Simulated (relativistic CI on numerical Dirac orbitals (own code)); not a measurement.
## Calculated levels, Db XIV

Computed by Dirac-Coulomb-Breit CI, separate exchange-only KLI orbitals for each configuration, QED by a radiative potential, unscaled Slater integrals (own radial code, finite nucleus).

Configurations in the expansion (outside the closed core [Xe] 4f14 5d10 6p6): 5f6 6s2, 5f8, 5f7 6s, 5f5 6s2 7s, 5f4 6s2 7s2, 5f5 6s2 8s, 5f6 7s2. Levels of other configurations are missing.

| No. | Configuration | Term | J | E (cm⁻¹) | % | Landé g | Lifetime (s) | jj configuration (%) |
| --- | --- | --- | --- | --- | --- | --- | --- | --- |
| 41 | 5f6 6s2 | 5I | 8 | 103796.5 | 41 | 1.142 | 6.91e-03 | 5f5/2^3 5f7/2^3 (57) |
| 42 | 5f6 6s2 | 5F | 2 | 104091.6 | 22 | 1.130 | 9.42e-04 | 5f5/2^3 5f7/2^3 (46) |
| 43 | 5f6 6s2 | 5H | 3 | 106214.3 | 29 | 0.977 | 1.53e-03 | 5f5/2^3 5f7/2^3 (47) |
| 44 | 5f6 6s2 | 3O | 10 | 107225.1 | 42 | 1.045 | 2.35e-03 | 5f5/2^3 5f7/2^3 (88) |
| 45 | 5f6 6s2 | 5D | 3 | 107883.9 | 30 | 1.173 | 1.25e-03 | 5f5/2^3 5f7/2^3 (61) |
| 46 | 5f6 6s2 | 3H | 5 | 108015.0 | 35 | 1.064 | 1.24e-03 | 5f5/2^3 5f7/2^3 (57) |
| 47 | 5f6 6s2 | 5H | 4 | 110825.8 | 23 | 1.097 | 1.63e-03 | 5f5/2^3 5f7/2^3 (61) |
| 48 | 5f6 6s2 | 5H | 6 | 110844.1 | 31 | 1.081 | 2.41e-03 | 5f5/2^3 5f7/2^3 (67) |
| 49 | 5f6 6s2 | 5F | 5 | 111728.5 | 29 | 1.162 | 9.66e-04 | 5f5/2^3 5f7/2^3 (60) |
| 50 | 5f6 6s2 | 3P | 1 | 112051.0 | 42 | 1.302 | 9.33e-04 | 5f5/2^3 5f7/2^3 (61) |
| 51 | 5f6 6s2 | 5L | 9 | 112081.2 | 35 | 1.023 | 2.66e-03 | 5f5/2^3 5f7/2^3 (66) |
| 52 | 5f6 6s2 | 3M | 8 | 113552.0 | 38 | 1.016 | 1.28e-03 | 5f5/2^3 5f7/2^3 (77) |
| 53 | 5f6 6s2 | 5G | 6 | 114275.6 | 31 | 1.097 | 7.49e-04 | 5f5/2^3 5f7/2^3 (65) |
| 54 | 5f6 6s2 | 3I | 7 | 114301.3 | 26 | 1.090 | 1.69e-03 | 5f5/2^3 5f7/2^3 (56) |
| 55 | 5f6 6s2 | 5D | 4 | 114522.1 | 39 | 1.264 | 1.94e-03 | 5f5/2^4 5f7/2^2 (50) |
| 56 | 5f6 6s2 | 5G | 5 | 115990.5 | 26 | 1.071 | 1.65e-03 | 5f5/2^3 5f7/2^3 (75) |
| 57 | 5f6 6s2 | 3O | 11 | 116525.8 | 67 | 1.033 | 4.16e-03 | 5f5/2^3 5f7/2^3 (99) |
| 58 | 5f6 6s2 | 5P | 1 | 117023.0 | 38 | 1.505 | 6.75e-04 | 5f5/2^3 5f7/2^3 (92) |
| 59 | 5f6 6s2 | 5I | 7 | 118347.0 | 32 | 1.106 | 2.82e-03 | 5f5/2^3 5f7/2^3 (84) |
| 60 | 5f6 6s2 | 3H | 4 | 118536.2 | 35 | 1.053 | 1.73e-03 | 5f5/2^4 5f7/2^2 (53) |
| 61 | 5f6 6s2 | 3O | 12 | 119356.0 | 59 | 1.047 | 4.37e+00 | 5f5/2^3 5f7/2^3 (97) |
| 62 | 5f6 6s2 | 5H | 3 | 119688.8 | 21 | 0.983 | 8.71e-04 | 5f5/2^3 5f7/2^3 (64) |
| 63 | 5f6 6s2 | 5K | 9 | 120112.9 | 44 | 1.100 | 1.48e-03 | 5f5/2^3 5f7/2^3 (94) |
| 64 | 5f6 6s2 | 3K | 6 | 121364.6 | 33 | 1.003 | 1.49e-03 | 5f5/2^3 5f7/2^3 (63) |
| 65 | 5f6 6s2 | 3H | 4 | 122540.2 | 22 | 0.998 | 1.08e-03 | 5f5/2^3 5f7/2^3 (61) |
| 66 | 5f6 6s2 | 3G | 5 | 123029.1 | 25 | 1.083 | 2.30e-03 | 5f5/2^3 5f7/2^3 (58) |
| 67 | 5f6 6s2 | 3D | 2 | 123506.7 | 21 | 1.075 | 9.27e-04 | 5f5/2^3 5f7/2^3 (58) |
| 68 | 5f6 6s2 | 3M | 8 | 124263.7 | 51 | 1.003 | 1.90e-03 | 5f5/2^3 5f7/2^3 (89) |
| 69 | 5f6 6s2 | 3K | 7 | 124264.3 | 36 | 1.075 | 1.42e-03 | 5f5/2^3 5f7/2^3 (79) |
| 70 | 5f6 6s2 | 3I | 5 | 124446.7 | 30 | 1.054 | 1.55e-03 | 5f5/2^4 5f7/2^2 (46) |
| 71 | 5f6 6s2 | 5D | 0 | 124937.0 | 42 |  | 5.44e-04 | 5f5/2^4 5f7/2^2 (53) |
| 72 | 5f6 6s2 | 5H | 6 | 125286.7 | 26 | 1.061 | 1.42e-03 | 5f5/2^3 5f7/2^3 (76) |
| 73 | 5f6 6s2 | 5G | 3 | 125986.7 | 39 | 0.911 | 9.52e-04 | 5f5/2^3 5f7/2^3 (83) |
| 74 | 5f6 6s2 | 3N | 10 | 126473.4 | 51 | 1.025 | 6.23e-03 | 5f5/2^3 5f7/2^3 (95) |
| 75 | 5f6 6s2 | 5D | 2 | 126925.4 | 20 | 1.297 | 1.58e-03 | 5f5/2^4 5f7/2^2 (45) |
| 76 | 5f6 6s2 | 5G | 4 | 126978.8 | 26 | 1.010 | 7.75e-04 | 5f5/2^3 5f7/2^3 (58) |
| 77 | 5f6 6s2 | 3G | 3 | 127735.6 | 34 | 1.044 | 1.25e-03 | 5f5/2^3 5f7/2^3 (61) |
| 78 | 5f6 6s2 | 3K | 8 | 128710.7 | 34 | 1.082 | 2.13e-03 | 5f5/2^3 5f7/2^3 (48) |
| 79 | 5f6 6s2 | 3K | 7 | 128729.2 | 28 | 1.040 | 2.18e-03 | 5f5/2^3 5f7/2^3 (68) |
| 80 | 5f6 6s2 | 1H | 5 | 129440.7 | 19 | 1.023 | 7.54e-04 | 5f5/2^3 5f7/2^3 (66) |
| 81 | 5f6 6s2 | 1G | 4 | 129581.3 | 22 | 1.026 | 2.27e-03 | 5f5/2^3 5f7/2^3 (49) |
| 82 | 5f6 6s2 | 3M | 9 | 130881.7 | 50 | 1.025 | 1.27e-02 | 5f5/2^3 5f7/2^3 (90) |
| 83 | 5f6 6s2 | 3I | 6 | 131028.0 | 31 | 1.079 | 1.18e-03 | 5f5/2^3 5f7/2^3 (70) |
| 84 | 5f6 6s2 | 1D | 2 | 131055.9 | 22 | 1.190 | 9.85e-04 | 5f5/2^3 5f7/2^3 (64) |
| 85 | 5f6 6s2 | 3F | 3 | 131260.5 | 25 | 1.131 | 1.20e-03 | 5f5/2^3 5f7/2^3 (58) |

Energies count from the lowest computed level; lifetimes are radiative, by E1, M1, E2, M2 decay to levels of this space only. Filled j subshells are mostly left out of the jj labels.

The mean weight of the leading LS term, summed over parents, in these 45 levels is 33 %, and that of the leading jj configuration (from the same eigenvectors) 67 %, so jj coupling describes them better and the LS labels are nominal.

At this charge energies of transitions that change n are usually good to better than 1 %, and those within a shell (Δn = 0) to a few per cent. Terms inside the open d or f shell come out 10 to 20 % too wide with unscaled integrals. Levels and lines within the n = 5 or 6 shells can be off by up to 10 % or somewhat more, and those that change n by about 2 %, since core polarisation is missing.

LS names give the leading component of a level, which can be under half, so a name can repeat, a term be missing and a line seem to break the LS rules.

Run time: the run behind this took 1.8 s (wall time) on one thread (processor not recorded).
